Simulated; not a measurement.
Charge is removed step by step from the 5p3/2 level of Pt3+, starting from [Kr] 4d10 4f14 5s2 5p(1/2: 2, 3/2: 4) 5d7. All-electron calculation, Dirac Kohn-Sham, PBEsol, spin-unpolarised, spherical densities, finite nucleus; open shells fill j = l - 1/2 first; Fermi nuclear charge, rms radius 5.427 fm. Program: a radial shooting solver on a logarithmic mesh with Libxc functionals. At the starting occupation the eigenvalue is -86.430 eV. Estimate the energy to remove one whole electron from this level, the eigenvalue at the end, and how far E(n) bends from a straight line.

Answer. Delta-SCF 94.706 eV; final eigenvalue -103.15 eV; the deviation from the straight line is -2.090 eV at 0.5 electron removed, the largest on the grid computed. Slater's transition state (half an electron removed) gives 94.664 eV. Integrating minus the eigenvalue over the occupation (Janak's theorem) gives 94.706 eV. The mean slope of the eigenvalue, de/dn, is 16.7 eV per electron.

Time and hardware: 11 timed runs behind this took 0.17 to 0.32 s of wall time each (median 0.22 s), on one thread (processor not recorded).
